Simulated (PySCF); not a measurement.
**Finite-field polarisability of Ta⁺ (tantalum, charge +1)**

[Xe] 4f14 5d3 6s1, high-spin 5F determinant. Calculation: PySCF 2.14, in def2-QZVPPD with the def2 core potential (60 electrons) (7s6p4d3f2g, 84 functions); scalar relativity through the core potential. Frozen: 5s2 5p6. Energy changes in a uniform field (μhartree):

| axis | F (au) | HF | MP2 | CCSD | CCSD(T) |
| --- | --- | --- | --- | --- | --- |
| x | 0.0019 | -95.049 | -89.985 | -90.534 | -90.486 |
| x | 0.0038 | -380.241 | -360.029 | -362.215 | -362.024 |
| y | 0.0019 | -95.049 | -89.985 | -90.534 | -90.486 |
| y | 0.0038 | -380.241 | -360.029 | -362.215 | -362.024 |
| z | 0.0019 | -95.049 | -89.985 | -90.534 | -90.486 |
| z | 0.0038 | -380.241 | -360.029 | -362.215 | -362.024 |

Problem. Derive α along x at CCSD(T) from the two fields.

Solution. With ΔE = −αF²/2 − γF⁴/24, α = −(16 ΔE(F) − ΔE(2F))/(6F²) = 50.13 bohr³.

Problem. And the mean polarisability at each level?

Solution. HF 52.66, MP2 49.85, CCSD 50.15, CCSD(T) 50.13 bohr³.

Spin-orbit coupling, absent here, splits the open shell strongly.
